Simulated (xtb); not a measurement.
xtb was given this input:
```
$ xtb mol.xyz --gfn 2 --opt vtight --json

# file mol.xyz
5

F     -0.62504443    -0.60221395    -1.05591367
C     -0.10050164     0.04735303    -0.01047937
F     -0.63212342    -0.61056185     1.05305466
F     -0.50772075     1.20865127    -0.00940112
Br     1.80932411    -0.00255652     0.09263509
```

Task: Estimate the dipole moment that GFN2-xTB run with xtb returns for this input.

Result: 1.03 D

Task: What HOMO-LUMO gap does GFN2-xTB give?

Result: 5.18 eV

Task: Give the total energy at the end of the optimisation at the level GFN2-xTB.

Result: -20.4114 Eh
